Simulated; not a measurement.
The numbers below are computed, except where a source is named.
Ionisation ladder of polonium, from Po XLV to Po LXVI. Each ion is in the ground configuration listed by NIST, and IE = E(next ion) - E(this ion). Code: a radial shooting solver on a logarithmic mesh with Libxc functionals. Model: scalar-relativistic Kohn-Sham, BLYP, spin-polarised, spherical densities, finite nucleus; open shells are filled with parallel spins first (spin-orbit coupling, left out, can overturn this in heavy ions); Fermi nuclear charge, rms radius 5.5628 fm.

species        configuration  E (hartree)  IE, Delta-SCF (eV)  -e(HOMO) (eV)     HOMO  <r> HOMO (bohr)  IE, NIST (eV)       kind  error (eV)
Po XLV              [Kr] 4d4  -20905.9168              2268.0         2237.2    4d up            0.351           2281     theory       -13.0
Po XLVI             [Kr] 4d3  -20822.5696              2332.6         2301.6    4d up            0.349           2345     theory       -12.4
Po XLVII            [Kr] 4d2  -20736.8497              2397.4         2366.3    4d up            0.347           2414     theory       -16.6
Po XLVIII           [Kr] 4d1  -20648.7454              2462.5         2431.3    4d up            0.345           2480     theory       -17.5
Po XLIX                 [Kr]  -20558.2486              2794.6         2764.4       4p            0.346           2740     theory       +54.6
Po L       [Ar] 3d10 4s2 4p5  -20455.5483              2858.6         2828.6  4p down            0.344           2803     theory       +55.6
Po LI      [Ar] 3d10 4s2 4p4  -20350.4973              2922.0         2892.3  4p down            0.343           2873     theory       +49.0
Po LII     [Ar] 3d10 4s2 4p3  -20243.1162              3003.8         2972.7    4p up            0.341           2938     theory       +65.8
Po LIII    [Ar] 3d10 4s2 4p2  -20132.7285              3069.4         3038.5    4p up            0.340           3194     theory      -124.6
Po LIV     [Ar] 3d10 4s2 4p1  -20019.9289              3134.2         3103.8    4p up            0.338           3268     theory      -133.8
Po LV          [Ar] 3d10 4s2  -19904.7498              3467.2         3436.8       4s            0.326           3450     theory       +17.2
Po LVI         [Ar] 3d10 4s1  -19777.3336              3541.8         3510.7    4s up            0.325           3524  semi-emp.       +17.6
Po LVII            [Ar] 3d10  -19647.1734              5837.9         5766.6       3d            0.150           5785     theory       +52.9
Po LVIII            [Ar] 3d9  -19432.6338              5988.0         5916.2  3d down            0.149           5930     theory       +58.0
Po LIX              [Ar] 3d8  -19212.5782              6139.1         6066.9  3d down            0.148           6084     theory       +55.1
Po LX               [Ar] 3d7  -18986.9721              6290.9         6218.3  3d down            0.147           6248     theory       +42.9
Po LXI              [Ar] 3d6  -18755.7865              6443.3         6370.5  3d down            0.146           6405     theory       +38.3
Po LXII             [Ar] 3d5  -18519.0004              6640.0         6564.7    3d up            0.145           6557     theory       +83.0
Po LXIII            [Ar] 3d4  -18274.9852              6798.2         6722.4    3d up            0.144           6856     theory       -57.8
Po LXIV             [Ar] 3d3  -18025.1548              6957.4         6881.1    3d up            0.143           7015     theory       -57.6
Po LXV              [Ar] 3d2  -17769.4766              7117.2         7040.6    3d up            0.142           7191     theory       -73.8
Po LXVI             [Ar] 3d1  -17507.9244              7277.5         7200.8    3d up            0.141           7350     theory       -72.5

Reference values: NIST Atomic Spectra Database (exp. = measured, semi-emp. = semi-empirical, theory = theoretical value adopted there). Errors are taken from the NIST values before rounding. The ionisation energy per charge of the ion left behind rises most, in proportion, at Po LVII ([Ar] 3d10), from 63.247 to 102.42 eV. Open shells are spherical and high-spin; term and fine-structure splittings are not resolved. Spin-orbit splitting is averaged out at the scalar-relativistic level.

Cost: 23 timed runs behind this took 0.12 to 0.2 s of wall time each (median 0.16 s), on one thread (processor not recorded).
